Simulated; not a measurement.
Reactions of `C[SiH2]C[SiH2]F`.

Program: an electronic-structure code. Geometries: PBE0-D4/def2-TZVP. ΔE: electronic, gas phase. CCSD(T)/CBS is the MP2 limit (def2-TZVPP, def2-QZVPP) plus CCSD(T) − MP2 in def2-TZVPP, frozen cores. This one scheme is used for every species. DFT in def2-TZVPP. B3LYP here is the variant with VWN-RPA as its local correlation; programs differ in this. def2 core potentials past Kr. For Ge, In, Sb, Sn outer-core shells are correlated without core-valence functions, which leaves a few kJ/mol of doubt a bond. Scalar relativity is left out up to krypton. Each species was taken in one conformer, which may not be the lowest.

| reaction | CCSD(T)/CBS(def2) (eV) |
| --- | --- |
| `C[SiH2]C[SiH2]F` + `BCN[SiH3]` → `BCN[SiH2]C` + `F[SiH2]C[SiH3]` | -0.01 |
| `C[SiH2]C[SiH2]F` + `C[NH][GeH3]` → `F[SiH2]C[SiH3]` + `C[NH][GeH2][CH3]` | ? |
| `C[SiH2]C[SiH2]F` + `[OH][In]([F])[F]` → `C[O][In]([F])[F]` + `F[SiH2]C[SiH3]` | 1.13 |
| `C[SiH2]C[SiH2]F` + `C[S][SbH2]` → `C[SiH2][S][SbH2]` + `CC[SiH2]F` | ? |
| `C[SiH2]C[SiH2]F` + `[F][SnH3]` → `F[SiH2][CH2][SnH2][F]` + `C[SiH3]` | 0.00 |
| `C[SiH2]C[SiH2]F` → `C[SiH]([SiH3])CF` | 2.69 |
| `C[SiH2]C[SiH2]F` → `C[SiH2][SiH](C)F` | ? |
| `C[SiH2]C[SiH2]F` + `B[CH]([SiH3])[GeH3]` → `BC([SiH3])[SiH2]F` + `C[SiH2][CH2][GeH3]` | 0.02 |
| `C[SiH2]C[SiH2]F` + `F[CH]([SiH3])[GeH3]` → `F[SiH2]C(F)[SiH3]` + `C[SiH2][CH2][GeH3]` | 0.11 |
| `C[SiH2]C[SiH2]F` + `O[SiH](Cl)[Si](O)(O)O` → `C[SiH2]C[SiH2]Cl` + `O[SiH](F)[Si](O)(O)O` | -0.03 |

Task: Fill in the missing values. (Estimate.)

Result: Computed: `C[SiH2]C[SiH2]F` + `C[NH][GeH3]` → `F[SiH2]C[SiH3]` + `C[NH][GeH2][CH3]`: +0.11 eV; `C[SiH2]C[SiH2]F` + `C[S][SbH2]` → `C[SiH2][S][SbH2]` + `CC[SiH2]F`: -0.68 eV; `C[SiH2]C[SiH2]F` → `C[SiH2][SiH](C)F`: +0.17 eV.

Largest T1 diagnostic: 0.018, for `[OH][In]([F])[F]`.

Wall-clock times of runs on species here (5 to 15 atoms): PBE0-D4/def2-TZVPP single point (24 runs), 0.7 to 7.5 s each on 2 to 4 threads, plus one NVIDIA H100 GPU for 4 of the runs; CCSD(T)/def2-TZVPP single point (24 runs), 3.9 s to 18 min each on 2 to 4 threads, plus one NVIDIA H100 GPU for 6 of the runs. They ran on various AMD EPYC, Arm Neoverse and Intel Xeon processors (where recorded). Some hosts and some GPUs were shared, so the times are rough. The program was a development build.
